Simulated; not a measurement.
Program: an electronic-structure code.

Input file:

```yaml
crystal:
  periodic: [false, false, false]
  atoms:
    - { symbol: "N", position_ang: [1.961935, -1.334713, 0.922216] }
    - { symbol: C, position_ang: [1.05899, -0.722635, 0.495707] }
    - { symbol: Ge, position_ang: [-0.432346, 0.319299, -0.122828] }
    - { symbol: F, position_ang: [-1.597822, -0.815264, -0.770936] }
    - { symbol: F, position_ang: [0.145428, 1.257177, -1.483703] }
    - { symbol: H, position_ang: [-1.094084, 1.232038, 0.913343] }
basis:
  gaussian: { orbitals: def2-SVPD }
hamiltonian:
  xc: pbe
neb:
  order_check: false
  images: 0
  f_tol: 0.03
  max_iterations: 8
  initial_path: linear
  final_atoms:
    - { symbol: "N", position_ang: [2.47132801, -1.12445305, 1.76977833] }
    - { symbol: C, position_ang: [1.65077054, -0.60340028, 1.12536112] }
    - { symbol: Ge, position_ang: [-1.94518939, 1.22159261, -1.54381392] }
    - { symbol: F, position_ang: [-2.59976536, -0.4240141, -1.3149172] }
    - { symbol: F, position_ang: [-0.42072066, 0.97834375, -0.6043167] }
    - { symbol: H, position_ang: [0.88567786, -0.11216693, 0.52170737] }
```

Run as:

```bash
$ dft run input.yaml --threads 2 --pin off --max-ram 3072MiB --backend cpu --events-out ev --progress --plain --runs-dir out
```

Q: What happens when this is run?

A: The input was rejected before any iteration.

```
Error: invalid value for `neb.images`: must be ≥ 1; got 0
```

Timing: the PBE/def2-SVPD path search behind this (6 atoms in its input) lasted 0.02 s of wall time on 2 threads of Arm Neoverse V2. The host was shared with other jobs. The program was a development build.
